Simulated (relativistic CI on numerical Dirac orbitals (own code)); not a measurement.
One change at a time: Ra XI

Base calculation: Dirac-Coulomb-Breit CI, KLI orbitals optimised for each configuration, a model potential for QED, unscaled Slater integrals.

Configuration list (outside the closed core [Kr] 4d10 4f14 5s2): 5p6 5d10, 5p6 5d9 6s, 5p6 5d9 5f, 5p6 5d9 6p, 5p6 5d9 5g, 5p6 5d9 6d, 5p5 5d10 5f, 5p6 5d9 7s, 5p6 5d9 7p, 5p6 5d9 6f. Double excitations out of closed p, d and f shells are left out; levels of such configurations are missing from the list, as are those of other unlisted configurations, and high levels can miss mixing partners.

Variants: (1) valence Slater integrals scaled by 0.9; (2) QED terms removed. Shifts of the energy above 5p6 5d10 1S_0, in cm⁻¹, for the lowest level and the first level of each name with at least 55 % of one term (blank where a level changes its place among those of its configuration and J or its character, or is not in the variant):

| Level | Base | Δ(1) | Δ(2) |
| --- | --- | --- | --- |
| 5p6 5d10 1S_0 | 0 | 0 | 0 |
| 5p6 5d9 6s 3D_3 | 384766 | +350 | -1209 |
| 5p6 5d9 6s 3D_1 | 431561 | +293 | -1319 |
| 5p6 5d9 6p 3P°_2 | 533081 | +924 | -218 |
| 5p6 5d9 6p 3F°_2 | 580289 | +783 | -326 |
| 5p6 5d9 6p 3F°_4 | 609799 | +390 | -256 |
| 5p6 5d9 6p 1D°_2 | 615480 | -307 | -255 |
| 5p6 5d9 6p 1P°_1 | 616102 | -228 | -257 |
| 5p6 5d9 6p 3D°_3 | 621052 | -780 | -254 |
| 5p6 5d9 5f 3P°_1 | 655607 | +2422 | -64 |
| 5p6 5d9 5f 3H°_6 | 670747 | +1486 | -48 |
| 5p6 5d9 5f 3H°_5 | 672193 | +1041 | -26 |
| 5p6 5d9 5f 3G°_5 | 690706 | -459 | -49 |
| 5p6 5d9 5f 3D°_1 | 699867 | +264 | -82 |
| 5p6 5d9 5f 3H°_4 | 717456 | +821 | -128 |
| 5p6 5d9 5f 3F°_2 | 725567 | +238 | -137 |
| 5p6 5d9 6d 3S_1 | 817165 | +1203 | -89 |
| 5p6 5d9 6d 1P_1 | 833976 | +455 | -110 |
| 5p6 5d9 6d 3G_5 | 834822 | +484 | -113 |
| 5p6 5d9 6d 3F_4 | 843289 | -364 | -113 |
| 5p6 5d9 6d 3P_0 | 852310 | -165 | -140 |
| 5p6 5d9 5f 1P°_1 | 856595 | -15755 | -97 |

At this charge transitions that keep the count of f electrons are usually good to a few per cent. Levels and lines within the n = 5 or 6 shells can be off by up to 10 % or somewhat more, and those that change n by about 2 %, since core polarisation is missing. Levels that differ in their count of f electrons can be misplaced by several ten thousand cm⁻¹, since the correlation energy of f electrons is missing or only estimated; rates across such gaps can be off by orders of magnitude.

Ionisation energy from one configuration of each of the two ions, the ground ones as tabulated or assumed: base 205.285 eV. The NIST ASD value (theoretical) is 204.9 ± 2.4 eV.

LS names give the leading component of a level, which can be under half, so a name can repeat, a term be missing and a line seem to break the LS rules.

Run times: 3 timed runs behind this took 0.92 to 1.2 s of wall time each, on one thread of Arm Neoverse V1. The hosts were shared, so the times are rough.
